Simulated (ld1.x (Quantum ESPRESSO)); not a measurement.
**LDA (PZ) PAW dataset for erbium (Er), scalar-relativistic all-electron reference.**

erbium (Er), PAW, made with ld1.x (Quantum ESPRESSO) 7.5 (LDA (PZ), scalar-relativistic). Core [Kr] 4d10, reference 4f12 5s2 5p6 5d0 6s2 6p0. Waves: 5s (bound): rcut 1.60, rcutus 1.70 bohr; 6s (bound): rcut 1.60, rcutus 1.70 bohr; 5p (bound): rcut 2.20, rcutus 2.90 bohr; 6p (bound, empty): rcut 2.20, rcutus 2.90 bohr; 5d (bound, empty): rcut 3.60, rcutus 3.80 bohr; 5d channel at 1.5 Ry: rcut 3.60, rcutus 3.80 bohr; 4f (bound): rcut 0.95, rcutus 1.20 bohr; 4f channel at 1.2 Ry: rcut 0.95, rcutus 1.20 bohr. Local part: all-electron potential smoothed inside 2.45 bohr (lloc = -1). Core correction: Bessel-smoothed model core inside 1.20 bohr. Augmentation charge: GAUSS, radius 0.85 bohr.

All-electron outer shells of the reference configuration (LDA (PZ), scalar-relativistic, ld1.x):

```
shell  level (eV)  outermost node (bohr)  outermost maximum (bohr)
   4p     -313.93                   0.27                      0.49
   4d     -165.20                   0.25                      0.51
   5s      -52.01                   0.60                      1.11
   5p      -26.52                   0.65                      1.28
   6s       -3.99                   1.52                      3.30
   4f       -3.35                      –                      0.51
   6p       -1.18                   1.87                      4.74
   5d       -1.08                   0.73                      2.13
```

**Question.** Is the overlap operator S = 1 + Σ q|β⟩⟨β| positive definite (Bessel basis up to 400 Ry)?

**Answer.** No: its lowest eigenvalue is -6.850, in the s channel, so the generalised eigenproblem breaks down once the basis is large enough.

Its largest configuration-test error is -7.4 meV (4f12 5s2 5p6 5d0 6s0 6p0). Test run stopped at test 3 of 9 (negative rho).

The ghost test of this file was not conclusive. Its overlap operator is not positive definite in a basis up to 400 Ry (lowest eigenvalue s -6.85, p -0.42), so the file is unfit for use: the generalised eigenproblem breaks down once the basis is large enough, and its test numbers describe a broken file.

Time and hardware: the calculation behind this took 1.8 s (wall time) on one thread (processor not recorded).
